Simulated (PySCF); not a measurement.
Deprotonation enthalpy (ΔH): calculation against experiment

Energies: ωB97X-D3(BJ)/ma-def2-TZVP (PySCF, density fitting, integration grid level 2) on PBE0-D3(BJ)/ma-def2-SVP structures. Thermal corrections: PBE0-D3(BJ)/ma-def2-SVP frequencies, unscaled, ideal gas at 298.15 K and 1 bar, quasi-RRHO entropy.

```
                                        molecule  computed / kJ/mol  measured / kJ/mol  difference
      methanesulfonic acid, CS(=O)(=O)O (CH4O3S)               1340               1343          -3
1,1,1-trifluoroacetone, CC(=O)C(F)(F)F (C3H3F3O)               1474               1464          10
  3,3,3-trifluoroprop-1-yne, C#CC(F)(F)F (C3HF3)               1491               1486           5
          methyl vinyl ketone, C=CC(C)=O (C4H6O)               1538               1520          18
         dimethyl sulfone, CS(C)(=O)=O (C2H6O2S)               1553               1532          21
                  isopropylamine, CC(C)N (C3H9N)               1675               1662          13
                      cyclobutane, C1CCC1 (C4H8)               1753               1752           1
```

Measured values: NIST Chemistry WebBook, evaluated or the median of agreeing entries. Evaluated proton affinities, basicities and acidities carry uncertainties of about 8 kJ/mol, some more. Mean signed difference 9.4 kJ/mol, mean absolute 10.2 kJ/mol, over these rows.

**Question.** What do calculation and experiment give for allyl methyl ether, `C=CCOC` (C4H8O)?

**Answer.** Computed 1643 kJ/mol, measured 1626 kJ/mol.

Time and hardware: 8 timed runs behind this (inputs of 7 to 13 atoms) took 4.9 to 25 min of wall time each (median 7.3 min), on one thread of various AMD EPYC, Arm Neoverse and Intel Xeon processors. The hosts were shared with other jobs.
